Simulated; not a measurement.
A made-up structure of C2H3BO, closed shell:

```json
{"atom": "B1", "x (Å)": "-0.8566", "y (Å)": "1.4230", "z (Å)": "0.2196"}
{"atom": "O2", "x (Å)": "0.3086", "y (Å)": "0.5647", "z (Å)": "0.7274"}
{"atom": "C3", "x (Å)": "0.6802", "y (Å)": "-0.7124", "z (Å)": "0.1382"}
{"atom": "C4", "x (Å)": "1.0785", "y (Å)": "-1.8937", "z (Å)": "-0.3529"}
{"atom": "H5", "x (Å)": "-1.5842", "y (Å)": "0.9980", "z (Å)": "-0.8168"}
{"atom": "H6", "x (Å)": "-1.0484", "y (Å)": "2.5628", "z (Å)": "0.8836"}
{"atom": "H7", "x (Å)": "1.4219", "y (Å)": "-2.9424", "z (Å)": "-0.7990"}
```

It is relaxed with PBE-D4/def2-SVP and then PBE0-D4/def2-TZVP. Atoms count as bonded within 1.22 times the sum of their covalent radii (H–H: 0.88 Å). The end point is not checked to be a true minimum.

Question: Does its bonding change? (Judge from chemistry; the calculation decides.)

Answer: By the calculation: No: no bond forms or breaks.

Where it ends: The first stage lowers the energy by 1.84 eV in 6 steps. It ends as C₂H₃BO ([BH2][O][C][CH]):
```tsv
atom	x (Å)	y (Å)	z (Å)
B1	-0.7648	1.2705	0.1961
O2	0.2755	0.5041	0.6495
C3	0.6073	-0.6361	0.1234
C4	0.9628	-1.6907	-0.3152
H5	-1.4143	0.8909	-0.7293
H6	-0.9360	2.2883	0.7889
H7	1.2696	-2.6271	-0.7133
```

Labels in which every atom is bracketed show which atoms are joined, not bond orders.

For scale, one of the runs: PBE0-D4/def2-TZVP relaxation, 142 basis functions, launched by `dft run in.yaml --threads 2 --pin off --events-out ev --progress --plain --max-ram 4352MiB`. The run took about 19 s on 2 CPU threads of an Intel Xeon Platinum 8259CL (shared host).
